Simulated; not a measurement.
A set of 12 reactions (ligand exchange), with CCSD(T)/CBS values in kJ/mol:

| reaction | ΔE |
| --- | --- |
| `CSC#C[SeH]` + PH₃ → `P[SeH]` + `C#CSC` | -50.7 |
| `[F][Sn][Br]` + NH₃ → `[NH2][Sn][F]` + HBr | 102.7 |
| `B[Se][AlH][CH3]` + `OCS` → `[CH3][AlH][O]CS` + `B[SeH]` | -36.0 |
| `CB(S)C[SiH3]` + `[OH][GeH]([F])[F]` → `[F][GeH]([F])[O][SiH3]` + `CB(C)S` | -88.5 |
| `CBN[SiH3]` + `BN` → `BN[SiH3]` + `CBN` | -0.3 |
| `C[Si](F)(F)[GeH3]` + `CC#CO` → `CC#C[O][GeH3]` + `C[SiH](F)F` | -31.3 |
| `C[SiH]([SiH3])[NH][AlH2]` + `[SiH3][GaH][SH]` → `[SiH3][S][GaH][SiH3]` + `C[SiH2][NH][AlH2]` | -64.3 |
| `NB(Cl)Br` + `OC=S` → `NB(Cl)OC=S` + HBr | -29.6 |
| `C[SiH2]OCO` + `[SH][GaH2]` → `C[SiH2][S][GaH2]` + `OCO` | 22.8 |
| `BCN=C=C` + `[SiH3]N[SiH2]Cl` → `BN([SiH3])[SiH2]Cl` + `C=C=NC` | -120.5 |
| `[CH3][GeH]([F])[Cl]` + HBr → `[F][GeH]([Cl])[Br]` + CH₄ | -76.0 |
| `N[Si@H](F)N[Si@@H](N)Cl` + `[OH][SnH3]` → `N[SiH](F)[O][SnH3]` + `N[SiH](N)Cl` | -65.2 |

Computed with an electronic-structure code on PBE0-D4/def2-TZVP structures; ΔE is electronic, products minus reactants. CCSD(T)/CBS adds triple-zeta CCSD(T) − MP2 to the extrapolated MP2 energy (def2 sets, frozen cores). This one scheme is used for every species. Functionals use def2-TZVPP. B3LYP here is the variant with VWN-RPA as its local correlation; programs differ in this. def2 core potentials past Kr. For Br, Ga, Ge, Se, Sn outer-core shells are correlated without core-valence functions, which leaves a few kJ/mol of doubt a bond. Scalar relativity is left out up to krypton. Each species was taken in one conformer, which may not be the lowest. Close contacts that the SMILES don't draw, and that count in the energies: H···Al 1.94 Å in `B[Se][AlH][CH3]`; S···Al 2.56 Å in `[CH3][AlH][O]CS`.

Task: Give the mean, mean absolute and largest difference (level minus CCSD(T)/CBS, kJ/mol) for: PBE-D4, B3LYP-D4, ωB97X-V, ωB97M-V, B2PLYP, PBE, HF/def2-TZVPP, MP2/def2-TZVPP, SCS-MP2/def2-TZVPP, CCSD/def2-TZVPP, CCSD(T)/def2-TZVPP, HF/def2-QZVPP, MP2/def2-QZVPP, SCS-MP2/def2-QZVPP. (An estimate is asked.)

Result: the program gave:
```tsv
level	mean	mean absolute	largest
PBE-D4	5.3	8.3	16.7
B3LYP-D4	-0.4	4.6	-16.0
ωB97X-V	0.2	3.2	-10.4
ωB97M-V	-0.1	2.3	-7.4
B2PLYP	-1.4	4.5	-11.2
PBE	5.3	7.6	15.6
HF/def2-TZVPP	-6.6	13.0	-27.1
MP2/def2-TZVPP	-1.5	4.3	-12.1
SCS-MP2/def2-TZVPP	-2.9	5.5	-17.1
CCSD/def2-TZVPP	-1.1	4.1	-8.4
CCSD(T)/def2-TZVPP	-0.6	3.8	9.5
HF/def2-QZVPP	-7.0	13.7	-29.4
MP2/def2-QZVPP	-1.3	3.2	-9.7
SCS-MP2/def2-QZVPP	-2.7	4.3	-15.1
```

The largest T1 diagnostic in the set is 0.018, for `OC=S` (customary mark 0.02).

CCSD(T)/CBS is a level of theory with its own doubt, and the functionals carry their triple-zeta basis error, so these figures describe this set and don't rank the functionals.

Wall times of runs on species here (2 to 15 atoms): PBE-D4/def2-TZVPP single point (46 runs), 0.3 to 12 s each on 2 to 4 threads, plus one NVIDIA H100 GPU for 2 of the runs; B97M-V/def2-TZVPP single point (36 runs), 1 to 15 s each on 2 to 4 threads; MP2/def2-QZVPP single point (37 runs), 3.6 to 86 s each on 2 to 4 threads, plus one NVIDIA H100 GPU for 5 of the runs; PBE0-D4/def2-TZVP vibrational analysis (35 runs), 1.7 s to 3.3 min each on 2 to 4 threads, plus one NVIDIA H100 GPU for one of the runs. They ran on various AMD EPYC, Arm Neoverse and Intel Xeon processors (where recorded). Some hosts and some GPUs were shared with other jobs. The program was a development build.
